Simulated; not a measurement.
The numbers below are computed, except where a source is named.
Task: These are the eigenvalues of the occupied orbitals of an atom or ion with whole-number occupations (hartree). Code: a radial shooting solver on a logarithmic mesh with Libxc functionals. Model: scalar-relativistic Kohn-Sham, PBEsol, spin-polarised, spherical densities, finite nucleus; Fermi nuclear charge, rms radius of each element as measured or else 0.836 A^(1/3) + 0.57 fm.

1s up: -5638.437
1s down: -5638.428
2s up: -1203.093
2s down: -1202.781
2p up: -984.4045
2p down: -984.1225
3s up: -405.5763
3s down: -405.3936
3p up: -345.6913
3p down: -345.4903
3d up: -303.1008
3d down: -302.8171
4s up: -187.9826
4s down: -187.2211
4p up: -166.2949
4p down: -165.5463
4d up: -149.3856

Which element is it, and in what charge state? The configuration may be excited. Open shells, if any, are filled with parallel spins first.

Result: Z = 102, nobelium, charge +61: No61+ in [Kr] 4d5. The list shows which subshells hold electrons but not how many an open one holds; the 1s level, -5638.4 hartree, gives Z - s = 106.2 by -(Z - s)^2/2, which with screening and relativity narrows Z to a few neighbours, and the depths of the outer levels then fix element, charge and occupations together.

Cost: the run behind this took 0.2 s of wall time on one thread (processor not recorded).
